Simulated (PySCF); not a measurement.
PySCF input file for 1-fluorocyclopentene (C5H7F), SMILES C1CC=C(F)C1, PBE/def2-TZVP. Geometry optimised at ωB97X-D3(BJ)/def2-SVP. Other conformers were not sampled.

```python
import numpy as np
from pyscf import gto, scf, dft, lo
from pyscf.data import radii
from pyscf.prop.polarizability import rks as pol

mol = gto.M(
    atom='''
    F     1.95746415   -0.75412252    0.27695823
    C     0.69859321   -0.33849239    0.11870514
    C    -0.38478620   -1.11316918    0.08247908
    C    -1.62193058   -0.25295652   -0.04324440
    C    -1.05400650    1.13312728   -0.44314255
    C     0.41713022    1.13487242    0.02236348
    H    -0.38052227   -2.19998687    0.18509961
    H    -2.16167952   -0.20897340    0.92074099
    H    -2.33955726   -0.63534132   -0.78721583
    H    -1.63565859    1.96944462   -0.02824837
    H    -1.08098780    1.22780997   -1.54017460
    H     1.09933775    1.64415165   -0.67680691
    H     0.55188941    1.60970816    1.01101653
    ''',
    basis='def2-TZVP',
    charge=0,
    spin=0,
    max_memory=1600,
    verbose=4,
)
mf = dft.RKS(mol, xc='pbe').density_fit(auxbasis='def2-universal-jkfit')
mf.grids.level = 3
mf.conv_tol = 1e-10
mf.max_cycle = 100
mf.kernel()
mf.analyze()

# [left out here: the lines that compute and print the populations, bond orders and multipoles]
```

Program output:

```
PySCF version 2.14.0

[INPUT] verbose = 4
[INPUT] num. atoms = 13
[INPUT] num. electrons = 46
[INPUT] charge = 0
[INPUT] spin (= nelec alpha-beta = 2S) = 0
[INPUT] symmetry False subgroup None
[INPUT] Mole.unit = angstrom
[INPUT] Symbol           X                Y                Z      unit          X                Y                Z       unit  Magmom
[INPUT]  1 F      1.957464150000  -0.754122520000   0.276958230000 AA    3.699071142155  -1.425085027167   0.523375202644 Bohr   0.0
[INPUT]  2 C      0.698593210000  -0.338492390000   0.118705140000 AA    1.320149839381  -0.639657912349   0.224320204178 Bohr   0.0
[INPUT]  3 C     -0.384786200000  -1.113169180000   0.082479080000 AA   -0.727140534512  -2.103584880507   0.155862872206 Bohr   0.0
[INPUT]  4 C     -1.621930580000  -0.252956520000  -0.043244400000 AA   -3.065004589257  -0.478018544223  -0.081720072421 Bohr   0.0
[INPUT]  5 C     -1.054006500000   1.133127280000  -0.443142550000 AA   -1.991783618511   2.141300223473  -0.837418053641 Bohr   0.0
[INPUT]  6 C      0.417130220000   1.134872420000   0.022363480000 AA    0.788261874080   2.144598060122   0.042260852392 Bohr   0.0
[INPUT]  7 H     -0.380522270000  -2.199986870000   0.185099610000 AA   -0.719082874598  -4.157372661939   0.349787568664 Bohr   0.0
[INPUT]  8 H     -2.161679520000  -0.208973400000   0.920740990000 AA   -4.084982261881  -0.394902493319   1.739948302761 Bohr   0.0
[INPUT]  9 H     -2.339557260000  -0.635341320000  -0.787215830000 AA   -4.421122474138  -1.200621090420  -1.487622319622 Bohr   0.0
[INPUT] 10 H     -1.635658590000   1.969444620000  -0.028248370000 AA   -3.090946768392   3.721710949298  -0.053381682765 Bohr   0.0
[INPUT] 11 H     -1.080987800000   1.227809970000  -1.540174600000 AA   -2.042770885996   2.320224576310  -2.910508178012 Bohr   0.0
[INPUT] 12 H      1.099337750000   1.644151650000  -0.676806910000 AA    2.077447265896   3.106996325752  -1.278979699113 Bohr   0.0
[...]
MO #217 energy= 7.41964090727349   occ= 0
MO #218 energy= 8.19243689371831   occ= 0
MO #219 energy= 8.31433665926224   occ= 0
MO #220 energy= 8.61177904786693   occ= 0
MO #221 energy= 8.75558478720657   occ= 0
MO #222 energy= 8.83001900638562   occ= 0
MO #223 energy= 21.8482420498393   occ= 0
MO #224 energy= 22.1342648026445   occ= 0
MO #225 energy= 22.1822389590833   occ= 0
MO #226 energy= 22.245076099262    occ= 0
MO #227 energy= 22.7426537549261   occ= 0
MO #228 energy= 56.8227537344545   occ= 0
 ** Mulliken pop on meta-lowdin orthogonal AOs  **
 ** Mulliken pop  **
pop of  0 F 1s            1.99995
pop of  0 F 2s            1.82488
pop of  0 F 3s            0.00443
pop of  0 F 4s            0.00061
pop of  0 F 5s            0.00002
pop of  0 F 2px           1.58493
pop of  0 F 2py           1.91521
pop of  0 F 2pz           1.89562
pop of  0 F 3px           0.00168
pop of  0 F 3py           0.00367
pop of  0 F 3pz           0.00182
pop of  0 F 4px           0.00010
pop of  0 F 4py           0.00009
pop of  0 F 4pz           0.00012
pop of  0 F 3dxy          0.00183
pop of  0 F 3dyz          0.00019
pop of  0 F 3dz^2         0.00104
pop of  0 F 3dxz          0.00134
pop of  0 F 3dx2-y2       0.00241
pop of  0 F 4dxy          0.00019
pop of  0 F 4dyz          0.00003
pop of  0 F 4dz^2         0.00013
pop of  0 F 4dxz          0.00010
pop of  0 F 4dx2-y2       0.00026
pop of  0 F 4f-3          0.00011
pop of  0 F 4f-2          0.00002
pop of  0 F 4f-1          0.00001
pop of  0 F 4f+0          0.00003
pop of  0 F 4f+1          0.00007
pop of  0 F 4f+2          0.00003
pop of  0 F 4f+3          0.00008
pop of  1 C 1s            1.99986
pop of  1 C 2s            0.93702
pop of  1 C 3s            0.00608
pop of  1 C 4s            0.00040
pop of  1 C 5s            0.00013
pop of  1 C 2px           0.75800
pop of  1 C 2py           0.98575
pop of  1 C 2pz           1.01377
pop of  1 C 3px           0.00965
pop of  1 C 3py           0.00667
pop of  1 C 3pz           0.00202
pop of  1 C 4px           0.00074
pop of  1 C 4py           0.00036
pop of  1 C 4pz           0.00020
pop of  1 C 3dxy          0.00237
pop of  1 C 3dyz          0.00065
pop of  1 C 3dz^2         0.00174
pop of  1 C 3dxz          0.00399
pop of  1 C 3dx2-y2       0.00162
pop of  1 C 4dxy          0.00050
pop of  1 C 4dyz          0.00012
pop of  1 C 4dz^2         0.00019
pop of  1 C 4dxz          0.00008
pop of  1 C 4dx2-y2       0.00073
pop of  1 C 4f-3          0.00070
pop of  1 C 4f-2          0.00006
pop of  1 C 4f-1          0.00045
pop of  1 C 4f+0          0.00046
pop of  1 C 4f+1          0.00069
pop of  1 C 4f+2          0.00011
pop of  1 C 4f+3          0.00037
pop of  2 C 1s            1.99985
pop of  2 C 2s            1.00087
pop of  2 C 3s            0.00341
pop of  2 C 4s            0.00051
pop of  2 C 5s            0.00008
pop of  2 C 2px           1.01295
pop of  2 C 2py           1.08476
pop of  2 C 2pz           1.07494
pop of  2 C 3px           0.00549
pop of  2 C 3py           0.00323
pop of  2 C 3pz           0.00509
pop of  2 C 4px           0.00100
pop of  2 C 4py           0.00074
pop of  2 C 4pz           0.00034
pop of  2 C 3dxy          0.00172
pop of  2 C 3dyz          0.00052
pop of  2 C 3dz^2         0.00187
pop of  2 C 3dxz          0.00078
pop of  2 C 3dx2-y2       0.00067
pop of  2 C 4dxy          0.00018
pop of  2 C 4dyz          0.00006
pop of  2 C 4dz^2         0.00016
pop of  2 C 4dxz          0.00012
pop of  2 C 4dx2-y2       0.00060
pop of  2 C 4f-3          0.00090
pop of  2 C 4f-2          0.00006
pop of  2 C 4f-1          0.00065
pop of  2 C 4f+0          0.00035
pop of  2 C 4f+1          0.00031
pop of  2 C 4f+2          0.00006
pop of  2 C 4f+3          0.00006
pop of  3 C 1s            1.99985
pop of  3 C 2s            1.01235
pop of  3 C 3s            0.00223
pop of  3 C 4s            0.00052
pop of  3 C 5s            0.00001
pop of  3 C 2px           1.05020
pop of  3 C 2py           1.00588
pop of  3 C 2pz           1.11396
pop of  3 C 3px           0.00282
pop of  3 C 3py           0.00233
pop of  3 C 3pz           0.00203
pop of  3 C 4px           0.00044
pop of  3 C 4py           0.00037
pop of  3 C 4pz           0.00026
pop of  3 C 3dxy          0.00093
pop of  3 C 3dyz          0.00047
pop of  3 C 3dz^2         0.00119
pop of  3 C 3dxz          0.00131
pop of  3 C 3dx2-y2       0.00040
pop of  3 C 4dxy          0.00020
pop of  3 C 4dyz          0.00013
pop of  3 C 4dz^2         0.00015
pop of  3 C 4dxz          0.00023
pop of  3 C 4dx2-y2       0.00028
pop of  3 C 4f-3          0.00027
pop of  3 C 4f-2          0.00027
pop of  3 C 4f-1          0.00002
pop of  3 C 4f+0          0.00014
pop of  3 C 4f+1          0.00080
pop of  3 C 4f+2          0.00011
pop of  3 C 4f+3          0.00016
pop of  4 C 1s            1.99985
pop of  4 C 2s            1.01812
pop of  4 C 3s            0.00209
pop of  4 C 4s            0.00048
pop of  4 C 5s            0.00001
pop of  4 C 2px           1.00736
pop of  4 C 2py           1.04697
pop of  4 C 2pz           1.11059
pop of  4 C 3px           0.00235
pop of  4 C 3py           0.00264
pop of  4 C 3pz           0.00193
pop of  4 C 4px           0.00033
pop of  4 C 4py           0.00036
pop of  4 C 4pz           0.00029
pop of  4 C 3dxy          0.00066
pop of  4 C 3dyz          0.00067
pop of  4 C 3dz^2         0.00104
pop of  4 C 3dxz          0.00061
pop of  4 C 3dx2-y2       0.00075
pop of  4 C 4dxy          0.00038
pop of  4 C 4dyz          0.00018
pop of  4 C 4dz^2         0.00031
pop of  4 C 4dxz          0.00016
pop of  4 C 4dx2-y2       0.00016
pop of  4 C 4f-3          0.00004
pop of  4 C 4f-2          0.00012
pop of  4 C 4f-1          0.00006
pop of  4 C 4f+0          0.00088
pop of  4 C 4f+1          0.00002
pop of  4 C 4f+2          0.00004
pop of  4 C 4f+3          0.00054
pop of  5 C 1s            1.99985
pop of  5 C 2s            1.01614
pop of  5 C 3s            0.00239
pop of  5 C 4s            0.00074
pop of  5 C 5s            0.00003
pop of  5 C 2px           1.04199
pop of  5 C 2py           1.03917
pop of  5 C 2pz           1.11570
pop of  5 C 3px           0.00344
pop of  5 C 3py           0.00309
pop of  5 C 3pz           0.00203
pop of  5 C 4px           0.00041
pop of  5 C 4py           0.00069
pop of  5 C 4pz           0.00039
pop of  5 C 3dxy          0.00066
pop of  5 C 3dyz          0.00084
pop of  5 C 3dz^2         0.00128
pop of  5 C 3dxz          0.00075
pop of  5 C 3dx2-y2       0.00118
pop of  5 C 4dxy          0.00039
pop of  5 C 4dyz          0.00019
pop of  5 C 4dz^2         0.00017
pop of  5 C 4dxz          0.00024
pop of  5 C 4dx2-y2       0.00018
pop of  5 C 4f-3          0.00022
pop of  5 C 4f-2          0.00020
pop of  5 C 4f-1          0.00060
pop of  5 C 4f+0          0.00023
pop of  5 C 4f+1          0.00014
pop of  5 C 4f+2          0.00026
pop of  5 C 4f+3          0.00028
pop of  6 H 1s            0.86340
pop of  6 H 2s            0.00501
pop of  6 H 3s            0.00276
pop of  6 H 2px           0.00008
pop of  6 H 2py           0.00068
pop of  6 H 2pz           0.00027
pop of  7 H 1s            0.88379
pop of  7 H 2s            0.00369
pop of  7 H 3s            0.00249
pop of  7 H 2px           0.00021
pop of  7 H 2py           0.00015
pop of  7 H 2pz           0.00050
pop of  8 H 1s            0.87969
pop of  8 H 2s            0.00368
pop of  8 H 3s            0.00245
pop of  8 H 2px           0.00028
pop of  8 H 2py           0.00022
pop of  8 H 2pz           0.00029
pop of  9 H 1s            0.88106
pop of  9 H 2s            0.00370
pop of  9 H 3s            0.00239
pop of  9 H 2px           0.00026
pop of  9 H 2py           0.00041
pop of  9 H 2pz           0.00013
pop of  10 H 1s           0.88032
pop of  10 H 2s           0.00362
pop of  10 H 3s           0.00242
pop of  10 H 2px          0.00011
pop of  10 H 2py          0.00009
pop of  10 H 2pz          0.00057
pop of  11 H 1s           0.87177
pop of  11 H 2s           0.00428
pop of  11 H 3s           0.00257
pop of  11 H 2px          0.00031
pop of  11 H 2py          0.00020
pop of  11 H 2pz          0.00026
pop of  12 H 1s           0.87536
pop of  12 H 2s           0.00421
pop of  12 H 3s           0.00255
pop of  12 H 2px          0.00010
pop of  12 H 2py          0.00022
pop of  12 H 2pz          0.00050
 [note: PySCF takes these on meta-Lowdin orbitals]
 ** Mulliken atomic charges  **
charge of    0F =     -0.24097
charge of    1C =      0.26451
charge of    2C =     -0.20232
charge of    3C =     -0.20032
charge of    4C =     -0.20001
charge of    5C =     -0.23388
charge of    6H =      0.12780
charge of    7H =      0.10917
charge of    8H =      0.11338
charge of    9H =      0.11206
charge of   10H =      0.11287
charge of   11H =      0.12062
charge of   12H =      0.11707
Dipole moment(X, Y, Z, Debye): -1.25865,  0.79128, -0.12994
Mulliken charges [-0.1608  0.1786 -0.2243 -0.1252 -0.2106 -0.1743  0.1122  0.0924  0.1003
  0.1045  0.1001  0.1087  0.0984] spin [0. 0. 0. 0. 0. 0. 0. 0. 0. 0. 0. 0. 0.]
lowdin charges [ 0.2115 -0.3172 -0.1633 -0.2424 -0.2353 -0.2244  0.139   0.1382  0.1354
  0.1318  0.1408  0.1414  0.1444] spin [0. 0. 0. 0. 0. 0. 0. 0. 0. 0. 0. 0. 0.]
meta_lowdin charges [-0.241   0.2645 -0.2023 -0.2003 -0.2    -0.2339  0.1278  0.1092  0.1134
  0.1121  0.1129  0.1206  0.1171] spin [0. 0. 0. 0. 0. 0. 0. 0. 0. 0. 0. 0. 0.]
IAO charges [-0.2494  0.2754 -0.232  -0.2598 -0.2579 -0.2947  0.1575  0.1377  0.1423
  0.1414  0.1422  0.1504  0.1466] spin [0. 0. 0. 0. 0. 0. 0. 0. 0. 0. 0. 0. 0.]
bond order F1-C2: Mayer 1.114, Wiberg (Lowdin) 1.760
bond order F1-C3: Mayer 0.017, Wiberg (Lowdin) 0.168
bond order C2-C3: Mayer 1.810, Wiberg (Lowdin) 1.913
bond order C2-C4: Mayer 0.032, Wiberg (Lowdin) 0.263
bond order C3-C4: Mayer 0.989, Wiberg (Lowdin) 1.201
bond order C2-C5: Mayer 0.020, Wiberg (Lowdin) 0.182
bond order C3-C5: Mayer 0.016, Wiberg (Lowdin) 0.166
bond order C4-C5: Mayer 1.027, Wiberg (Lowdin) 1.169
bond order C2-C6: Mayer 1.036, Wiberg (Lowdin) 1.173
bond order C3-C6: Mayer -0.011, Wiberg (Lowdin) 0.236
bond order C4-C6: Mayer -0.008, Wiberg (Lowdin) 0.148
bond order C5-C6: Mayer 1.016, Wiberg (Lowdin) 1.177
bond order C2-H7: Mayer 0.004, Wiberg (Lowdin) 0.110
bond order C3-H7: Mayer 0.956, Wiberg (Lowdin) 0.845
bond order C4-H8: Mayer 0.922, Wiberg (Lowdin) 0.844
bond order C4-H9: Mayer 0.949, Wiberg (Lowdin) 0.855
bond order C5-H10: Mayer 0.954, Wiberg (Lowdin) 0.864
bond order C5-H11: Mayer 0.951, Wiberg (Lowdin) 0.850
bond order C6-H12: Mayer 0.943, Wiberg (Lowdin) 0.847
bond order C6-H13: Mayer 0.915, Wiberg (Lowdin) 0.837
dipole / D [-1.2587  0.7913 -0.1299] traceless quadrupole (Buckingham) / D A [[-2.4607  2.2083 -0.5185]
 [ 2.2083  2.2049  0.0497]
 [-0.5185  0.0497  0.2557]]
ESP charges [-0.1965  0.2758 -0.3564  0.0191 -0.1612 -0.0919  0.164   0.0468  0.0391
  0.0559  0.0756  0.0604  0.0692]
Isotropic polarizability 58.3562591738
Polarizability anisotropy 18.3260291148
 [note: both in bohr^3. PySCF takes this anisotropy from the diagonal elements in the input axes only; the off-diagonal ones (xy 3.76, xz 1.65, yz -1.12) are left out, so the rotation-invariant anisotropy is larger]
```

Self-consistency was reached.
